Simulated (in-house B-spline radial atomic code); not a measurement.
RPA and G0W0 for Lr3+, [Rn] 5f14, as one setting changes: the highest l of the empty states. Start: PBE0. A dash marks a level of low quasi-particle weight. Computed with a B-spline radial code for spherical atoms: all electrons, scalar-relativistic (spin-free one-electron X2C), finite nucleus, each spin shell either full or empty, empty states to the listed l with an (l + 1/2)⁻⁴ tail; G0W0 by contour deformation at full frequency.

Without the two-electron picture change, the correlation of inner shells comes somewhat too large for so heavy an element.

```
highest l of the empty states  RPA summed (Eh)  RPA extrapolated (Eh)  G0W0 level (eV)
                            5          -8.1081                -9.7615        5f -45.49
                            6                ?                      ?                ?
                            7                ?                      ?                ?
                            8          -9.2616                 -9.725        5f -45.76
                            9          -9.3775                -9.6907        5f -45.74
                           10          -9.4495                -9.6678        5f -45.74
                           11          -9.4955                -9.6501        5f -45.73
```

Problem. What belongs in the row for 7?

Solution. RPA summed (Eh): -9.0663; RPA extrapolated (Eh): -9.7528; G0W0 level (eV): 5f -45.73.

Problem. What belongs in the row for 6?

Solution. RPA summed (Eh): -8.7304; RPA extrapolated (Eh): -9.7991; G0W0 level (eV): 5f -45.77.

Cost: 7 timed runs behind this took 7.3 to 13 s of wall time each (median 11 s), on one thread (processor not recorded).
